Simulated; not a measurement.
**Reading a saddle point**

A first-order saddle point of CH₆OSSi, singlet, PBE0-D4/def2-TZVP, with one imaginary mode of 985i cm⁻¹:

```csv
atom,x (Å),y (Å),z (Å)
Si1,-0.6828,0.1667,-0.2631
O2,0.6416,1.1014,-1.1024
S3,-0.9906,-0.8827,-1.9790
H4,0.3140,0.3530,-1.9224
H5,-1.6353,1.2236,0.1565
C6,0.0946,-0.6007,1.2402
H7,1.5458,0.9494,-0.7987
H8,0.9059,-1.2786,0.9658
H9,-0.6605,-1.1897,1.7683
H10,0.4673,0.1576,1.9347
```

Basis: def2-TZVPP and def2-QZVPP; cores frozen in the correlated methods. Extrapolation: Hartree–Fock as exp(−7.88 √X), correlation as X^−2.97.

Q: Which contacts change along the imaginary mode, and what lies on either side? (Judge from chemistry; the calculation decides.)

A: Computed: The step is CH₆OSSi ([CH3][SiH]([OH])[SH]) → CH₄SSi ([CH3][SiH][S]) + H₂O (still joined by a long Si–O bond), with the molecules in contact on both sides. Shortening one way: O2–H4; lengthening the same way: Si1–O2, S3–H4.
| pair | one side (Å) | saddle (Å) | other side (Å) |
| --- | --- | --- | --- |
| O2–H4 | 3.21 | 1.16 | 0.98 |
| Si1–O2 | 1.65 | 1.83 | 1.97 |
| S3–H4 | 1.34 | 1.80 | 2.50 |

Q: Which side is lower, and how far does the saddle lie above each? (An estimate is asked for; the value comes from the calculation.)

A: Computed: The side with Si1–O2, S3–H4 short is lower by 33.49 kcal/mol; the saddle lies 38.57 kcal/mol above it and 5.08 kcal/mol above the other (CCSD(T) at an estimated basis limit (MP2 extrapolated from triple and quadruple zeta, plus CCSD(T) − MP2 in triple zeta); electronic energies).

No T1 diagnostic of these runs exceeds 0.013.

Labels in which every atom is bracketed show which atoms are joined, not bond orders.

For scale, one of the runs: CCSD(T)/def2-TZVPP, 230 basis functions, launched by `dft run in.yaml --threads 4 --pin off --events-out ev --progress --plain --max-ram 9574MiB`. Time: 63 s of wall clock on 4 CPU threads of an Intel Xeon; the host was shared. Peak host memory: 3.8 GiB.
